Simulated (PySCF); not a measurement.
**Vertical ionisation of several complexes**

Computed with PySCF 2.14.0, PBE0, def2-SVP on the ligands and scalar-relativistic core potentials on the metal (def2; Stuttgart 1997 for actinides; CRENBL for Ra), no spin-orbit coupling, vacuum. One electron is taken off at the relaxed geometry; the lower of the one or two spin states computed is given. Charges are Mulliken's.

```csv
compound,state,point group,M–first ligand (Å),ionisation energy (eV),−ε(HOMO) (eV),state after,change of charge on M (e),spin on M after (e)
Pt(CO)2,singlet,D∞h,1.913,9.13,7.09,doublet,0.61,0.94
YF3(H2O),singlet,Cs,2.010,11.97,9.61,doublet,0.30,-0.06
LuH3(NH3),singlet,C3v,1.962,8.51,6.37,doublet,0.27,0.13
YOCl,singlet,Cs,1.804,9.15,7.02,doublet,0.49,-0.01
La(SH)3(H2O),singlet,C1,2.747,8.62,6.92,doublet,0.19,-0.09
```

Task: What follows for compound Hg(OH)2, state singlet, point group C2, M–first ligand (Å) 1.962?

Result: ionisation energy (eV): 10.41, −ε(HOMO) (eV): 8.02, state after: doublet, change of charge on M (e): 0.32, spin on M after (e): -0.02.

One start shape was tried for each compound. Distances are means of the shortest metal–ligand contacts. Open shells may have lower solutions than those found. Not shown here to be minima: La(SH)3(H2O). Unstable modes were found for Pt(CO)2.

Time and hardware: 18 timed runs behind this (inputs of 3 to 10 atoms) took 1.2 s to 6.5 min of wall time each (median 11 s), on 2 threads of various Arm Neoverse and Intel Xeon processors. The hosts were shared with other jobs, which can slow a run.
